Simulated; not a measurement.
Reactions of C₅H₁₄FGeN, SMILES `[CH3][GeH]([F])[NH]C(C)(C)C`.

Calculated with an electronic-structure code (gas phase, PBE0-D4/def2-TZVP geometries, no zero-point term in ΔE). CBS: MP2 limit from def2 TZ/QZ plus the TZ coupled-cluster correction, frozen cores. This one scheme is used for every species. DFT in def2-TZVPP. Elements past krypton have def2 core potentials. For Ge, In, Se outer-core shells are correlated without core-valence functions, which leaves a few kJ/mol of doubt a bond. Scalar relativity is left out up to krypton. Each species was taken in one conformer, which may not be the lowest.

```
                                                                                                 reaction  CCSD/CBS(def2) (kJ/mol)  B2PLYP (kJ/mol)
                                      `[CH3][GeH]([F])[NH]C(C)(C)C` + H₂ → `[CH3][GeH2][F]` + `CC(C)(C)N`                        6                0
`[CH3][GeH]([F])[NH]C(C)(C)C` + `[NH2][In]([F])[F]` → `CC(C)(C)[NH][In]([F])[F]` + `[CH3][GeH]([NH2])[F]`                       -6               -7
                 `[CH3][GeH]([F])[NH]C(C)(C)C` + `F[SiH](F)F` → `[CH3][GeH2][F]` + `CC(C)(C)N[Si](F)(F)F`                      -47              -48
     `[CH3][GeH]([F])[NH]C(C)(C)C` + `[SiH3]N[SiH3]` → `CC(C)(C)N([SiH3])[SiH3]` + `[CH3][GeH]([NH2])[F]`                       17               19
                              `[CH3][GeH]([F])[NH]C(C)(C)C` + H₂Se → `[CH3][GeH]([F])[SeH]` + `CC(C)(C)N`                      -39              -45
                               `[CH3][GeH]([F])[NH]C(C)(C)C` + NH₃ → `[CH3][GeH]([NH2])[F]` + `CC(C)(C)N`                        2               -4
```

Give the CCSD(T)/CBS values in the same order. (Best estimate.)

Computed: 12, -7, -44, 14, -38, 5 kJ/mol.

Largest T1 diagnostic: 0.016, for `[NH2][In]([F])[F]`.

Wall-clock times of runs on species here (2 to 22 atoms): PBE0-D4/def2-TZVPP single point (14 runs), 0.05 to 15 s each on 2 to 6 threads, plus one NVIDIA H100 GPU for 4 of the runs; PBE0-D4/def2-TZVP vibrational analysis (10 runs), 0.15 s to 5.1 min each on 2 to 4 threads. They ran on AMD EPYC 7R13 or Arm Neoverse V1 (where recorded). Some hosts and some GPUs were shared, and the program was a development build.
